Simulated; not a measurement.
`C=[C]([GaH2])[GaH][F]` + CH₃SH → `S[CH2][GaH2]` + `C=[CH][GaH][F]`  (formal exchange of groups at a Ga–C bond)

Gas-phase electronic energies from the program, PBE0-D4/def2-TZVP geometries. CBS: MP2 limit from def2 TZ/QZ plus the TZ coupled-cluster correction, frozen cores. This one scheme is used for every species. DFT in def2-TZVPP. For Ga outer-core shells are correlated without core-valence functions, which leaves a few kJ/mol of doubt a bond. Scalar relativity is left out up to krypton. Each species was taken in one conformer, which may not be the lowest. Close contacts that the SMILES don't draw, and that count in the energies: Ga···S 2.62 Å in `S[CH2][GaH2]`.

`C=[C]([GaH2])[GaH][F]`:

```xyz
10

C     0.403    0.185   -1.375
C    -0.011    0.027   -0.107
Ga   -1.874    0.469    0.301
Ga    1.323   -0.628    1.145
F     2.888   -0.906    0.365
H    -0.262    0.547   -2.163
H     1.421   -0.036   -1.696
H    -2.445    0.315    1.755
H    -2.760    0.983   -0.891
H     1.317   -0.958    2.666
```

CH₃SH:

```xyz
6

C     0.377    0.060    0.309
S    -0.395   -0.277   -1.289
H     0.138    1.061    0.666
H     1.453   -0.002    0.146
H     0.096   -0.684    1.054
H    -1.669   -0.157   -0.886
```

`S[CH2][GaH2]`:

```xyz
8

S     1.291   -0.184   -0.941
C     0.593    0.065    0.745
Ga   -1.137    0.399   -0.145
H     0.848   -1.439   -1.124
H     1.098    0.943    1.144
H     0.789   -0.800    1.372
H    -1.999   -0.855   -0.515
H    -1.483    1.872   -0.534
```

`C=[CH][GaH][F]`:

Cartesian coordinates in Å:
```
C -1.134 -0.692 0.567
C -0.077 0.115 0.653
Ga 1.005 0.507 -0.903
F 2.361 1.598 -0.624
H -1.432 -1.160 -0.368
H -1.758 -0.927 1.427
H 0.170 0.553 1.618
H 0.864 0.006 -2.370
```

```tsv
level	ΔE (kJ/mol)
r2SCAN-D4	-4.5
PBE-QIDH	0.9
PBE	-4.9
revPBE	-2.1
PBE0	-1.5
MP2/def2-SVP	8.2
SCS-MP2/def2-TZVPP	5.3
HF/def2-QZVPP	16.8
```

Problem. What does CCSD(T)/CBS give? (Estimate.)

Solution. The program gave: +1.0 kJ/mol. The listed levels differ from it by -5.5, -0.1, -5.9, -3.1, -2.5, 7.2, 4.3, 15.8 kJ/mol.

Largest T1 diagnostic among the species: 0.014.

Leaving LDA and LC-ωPBE aside and taking each functional with its dispersion term where it has one, the values, not all of them listed here, spread over 14.1 kJ/mol, from r2SCAN-D4 to BHLYP-D4. LDA lies −8.0 kJ/mol from PBE without D4. From PBE to PBE0 (25 % exact exchange), in def2-TZVPP and without D4, ΔE moves by +3.4 kJ/mol.

CCSD(T)/CBS has its own doubt, a few kJ/mol and more with outer-core shells, so smaller differences from it don't rank the levels.

Wall times of runs on species here (6 to 10 atoms): LC-wPBE/def2-TZVPP single point (4 runs), 0.4 to 5.5 s each on 2 to 4 threads; BHLYP-D4/def2-TZVPP single point (4 runs), 0.4 to 7 s each on 2 to 4 threads; r2SCAN-D4/def2-TZVPP single point (4 runs), 0.65 to 8 s each on 2 to 4 threads; MP2/def2-QZVPP single point (3 runs), 9.5 to 20 s each on 2 to 4 threads, plus one NVIDIA H100 GPU for one of the runs; PBE0-D4/def2-TZVP relaxation (4 runs), 2.7 to 24 s each on 2 to 4 threads, plus one NVIDIA H100 GPU for one of the runs; PBE0-D4/def2-TZVP vibrational analysis (4 runs), 7.5 to 93 s each on 2 to 4 threads, plus one NVIDIA H100 GPU for one of the runs. They ran on various AMD EPYC, Arm Neoverse and Intel Xeon processors (where recorded). Some hosts and some GPUs were shared, so the times are rough. The program was a development build.
